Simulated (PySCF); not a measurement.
## Eu(OCH3)3 at several levels of theory

Computed with PySCF 2.14.0 (density fitting, no spin-orbit coupling) at the geometry relaxed with TPSS:

```xyz
16
Eu(OCH3)3 (singlet in the valence; each metal's 4f electrons, 6 of them, lie in its core potential, out of spins and levels)
Eu    0.0000    0.0000    0.0159
O     2.1038    0.0047    0.0024
C     3.5003   -0.0008   -0.0118
H     3.9045    0.7046   -0.7696
H     3.9177    0.3031    0.9722
H     3.9069   -1.0086   -0.2454
O    -1.0559    1.8196    0.0024
C    -1.7494    3.0317   -0.0118
H    -2.5624    3.0291   -0.7696
H    -2.2213    3.2413    0.9722
H    -1.0799    3.8878   -0.2454
O    -1.0478   -1.8243    0.0024
C    -1.7508   -3.0309   -0.0118
H    -1.3420   -3.7337   -0.7696
H    -1.6964   -3.5444    0.9722
H    -2.8269   -2.8791   -0.2454
```

```tsv
level	basis	state	HOMO (eV)	gap (eV)	charge on Eu1 (e)	population of f-type functions on Eu1 (polarisation alone where 4f lies in the core)	dipole about the centre of mass (D)	largest force component (eV/Å)
TPSS	Eu lcecp-1-SVP with ECP52, O def2-SVP, C def2-SVP, H def2-SVP	singlet	-5.47	3.56	1.12	0.09	0.09	0.01
CAM-B3LYP	the same	singlet	-8.31	7.54	1.21	0.10	0.08	0.34
TPSSh	the same	singlet	-6.08	4.43	1.20	0.10	0.08	0.13
PBE0	the same	singlet	-6.92	5.46	1.24	0.10	0.08	0.55
TPSS	Eu lcecp-1-TZVP with ECP52, O def2-TZVP, C def2-TZVP, H def2-TZVP	singlet	-5.64	3.67	1.56	0.10	0.09	0.58
```

In the lcecp rows the 4f levels are missing from HOMO and gap, and the state counts the valence alone.

Charges are Mulliken's, which hang on the basis. The relaxation used the grid (50, 194), these runs (75, 302) or, all-electron (x2c bases, spin-free X2C Hamiltonian), (99, 590).

(1) What does BP86 with Eu lcecp-1-SVP with ECP52, O def2-SVP, C def2-SVP, H def2-SVP give here?

No frequency check is given that shows the relaxed geometry to be a minimum. An lcecp potential fixes the number of 4f electrons, so in runs with it no electron can move into or out of that shell.

Answers

(1) state singlet, HOMO (eV) -5.48, gap (eV) 3.40, charge on Eu1 (e) 1.04, population of f-type functions on Eu1 (polarisation alone where 4f lies in the core) 0.10, dipole about the centre of mass (D) 0.09, largest force component (eV/Å) 0.32. Time: 8 s on 4 threads of Intel(R) Xeon(R) 6975P-C (Granite Rapids), on a shared host, from an already converged density.
